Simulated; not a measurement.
Starting geometry of a relaxation: H3OSi3 (charge -1), drawn as O[Si]1=[SiH][SiH-]1.

```xyz
7

O      2.4064    -0.3396    -0.0689
Si    -1.1085     1.0835    -0.0035
Si    -1.1984    -1.1084     0.0829
Si     0.6764    -0.1956    -0.0156
H      2.9811     0.4918    -0.1201
H     -1.7533     2.4048    -0.0317
H     -2.0037    -2.3365     0.1569
```
Charge -1, spin multiplicity 1.

Task: Describe the outcome of relaxing it with B3LYP (VWN5)/def2-TZVPD, restricted.

Result: After 19 energy evaluations the energy has fallen by 70.3 kcal/mol and it rearranges. Against the intended bonding: No longer counted as bonds: Si2–Si3 (2.20 → 3.23 Å). The end point (C1): minimum.

Final geometry:
Distances (Å): O1–Si4 1.698, O1–H5 0.964, Si2–Si4 2.255, Si2–H6 1.526, Si3–Si4 2.261, Si3–H7 1.542; angles (°): Si4–O1–H5 111.6, Si4–Si2–H6 89.9, Si4–Si3–H7 89.9, O1–Si4–Si2 121.5, O1–Si4–Si3 125.7, Si2–Si4–Si3 91.2.

Another start of this set ends 22.6 kcal/mol lower at this level ([O-][Si]#[Si][SiH3]; Cs). The run left the plane of its flat start without a push: numerical noise or an electronic solution of lower symmetry broke it. Bonds are judged by distance (1.2 times the sum of covalent radii, 1.32 for bridging hydrogen, 1.5 where pieces are held stiffly; atoms across a flat four-ring of two O, N, S or halogen bridges, and doubly bridged s-block atoms, are not joined).
